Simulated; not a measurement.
Hs IV, 105 electrons, occupied as [Rn] 5f14 6d4 7s1. Method: scalar-relativistic Kohn-Sham, LDA (Slater exchange, Perdew-Wang correlation), spin-unpolarised, spherical densities, point nucleus; computed with a radial shooting solver on a logarithmic mesh with Libxc functionals.

Local quantities along the radius. ELF = 1/(1 + alpha^2) is the electron localisation function; alpha = (tau - tau_W)/tau_unif compares the Pauli kinetic energy density with that of the uniform gas; s = |grad rho|/(2 (3 pi^2)^(1/3) rho^(4/3)) is the reduced gradient; -r V(r) is the screened charge that the Kohn-Sham potential presents (atomic units); 4 pi r^2 rho is in e/bohr. tau is taken from the large components.

r (bohr),ELF,alpha,s,-r V(r),4 pi r^2 rho
0.001001,1.000,0.01778,0.9781,107.1,56.38
0.001356,0.999,0.02320,0.8668,106.8,75.56
0.001853,0.999,0.03210,0.7884,106.4,99.03
0.002511,0.998,0.04706,0.7432,105.8,123.9
0.003403,0.994,0.07506,0.7268,105.1,147.2
0.004649,0.982,0.1352,0.7381,104.1,163.7
0.0063,0.932,0.2698,0.7695,102.8,166.8
0.008607,0.737,0.5970,0.7881,101.1,156.1
0.01166,0.424,1.166,0.6955,99.05,142.6
0.01581,0.343,1.385,0.4445,96.41,146.8
0.0216,0.558,0.8892,0.2862,93.01,181.7
0.02927,0.745,0.5844,0.3388,88.92,219.4
0.03999,0.663,0.7129,0.4607,83.83,212.6
0.05419,0.372,1.298,0.4096,77.93,179.0
0.07345,0.482,1.038,0.1976,71.08,195.3
0.1003,0.697,0.6598,0.3033,63.14,220.2
0.136,0.437,1.135,0.4173,54.74,167.3
0.1843,0.442,1.125,0.1682,45.93,155.0
0.2518,0.706,0.6456,0.3148,36.95,162.5
0.3412,0.398,1.231,0.5234,28.91,90.25
0.4662,0.464,1.076,0.2117,21.49,66.60
0.6318,0.629,0.7675,0.3543,15.18,60.62
0.8562,0.472,1.057,0.4836,10.37,35.55
1.17,0.500,0.9999,0.5578,7.116,18.86
1.585,0.448,1.109,0.7702,5.248,8.725
2.149,0.296,1.541,1.089,4.266,3.274
2.935,0.181,2.128,1.986,3.761,0.8708
3.978,0.040,4.913,5.164,3.435,0.1122
5.435,0.001,29.97,20.80,3.178,0.003882

On this mesh the ELF has minima near r = 0.063, 0.16, 0.40 bohr, which separate the shells, and maxima near 0.034 (0.75), 0.10 (0.70), 0.25 (0.71), 0.63 (0.63), 1.4 (0.50).

Timing: the calculation behind this needed 0.23 s on one thread (processor not recorded).
